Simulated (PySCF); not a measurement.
(E)-2-bromo-1-fluoroprop-1-ene (C₃H₄BrF), SMILES C/C(Br)=C\F.

Geometry optimised at PBE0-D3(BJ)/def2-SVP.

Two levels are set side by side: PBE/def2-TZVP (PySCF) and r2SCAN/def2-TZVP (PySCF). Same geometry, gas phase. Differences are taken from unrounded values.

```tsv
quantity	PBE
orbital gap (eV)	4.82
highest occupied level (eV)	-5.85
lowest empty level (eV)	-1.03
dipole moment (D)	0.54
mean polarisability (bohr³)	57.9
```

These are the PBE values. What does r2SCAN give? (An estimate is asked for; the answer gives what the named calculation found.)


```json
[
 {"quantity": "orbital gap (eV)", "r2SCAN": "5.31", "PBE minus r2SCAN": "-0.48"},
 {"quantity": "highest occupied level (eV)", "r2SCAN": "-6.08", "PBE minus r2SCAN": "0.23"},
 {"quantity": "lowest empty level (eV)", "r2SCAN": "-0.78", "PBE minus r2SCAN": "-0.25"},
 {"quantity": "dipole moment (D)", "r2SCAN": "0.58", "PBE minus r2SCAN": "-0.04"},
 {"quantity": "mean polarisability (bohr³)", "r2SCAN": "56.7", "PBE minus r2SCAN": "1.2"}
]
```

Rough cost on one machine, each run with all the roots and properties that it gave: r2SCAN against PBE about 3 times.
